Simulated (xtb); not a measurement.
The aim was a calculation of Cl$_{4}$Se (SMILES Cl[Se](Cl)(Cl)Cl), singlet, at a GFN2-xTB geometry with GFN2-xTB (xtb 6.7.1).

The xtb input:
```
$ xtb mol.xyz --gfn 2 --chrg 0 --uhf 0 --json

# file mol.xyz
5

Se   -0.00300693    0.00470149    0.44248318
Cl    1.06172155   -1.32656609   -0.82096840
Cl    1.81230429    1.45883554    0.39654014
Cl   -1.05027581    1.30867012
Cl   -1.81773616   -1.45034255    0.40278258
```

It wrote (shortened):

```
########################################################################
[ERROR] Program stopped due to fatal error
-2- reading geometry input 'mol.xyz' failed
-1- Error: Could not parse coordinates from xyz file
 --> mol.xyz:6:31
  |
6 | Cl   -1.05027581    1.30867012
  |                               ^ expected real value
  |
########################################################################
```

### Question
Find the mistake and give the fix.

### Answer
The z coordinate of atom 4 was lost. The program stops before any SCF cycle: `-1- Error: Could not parse coordinates from xyz file`. Mend: give three coordinates.
```diff
-Cl   -1.05027581    1.30867012
+Cl    -1.05027581     1.30867012    -0.86332068
```
The mended run converges to -21.43009 Eh.
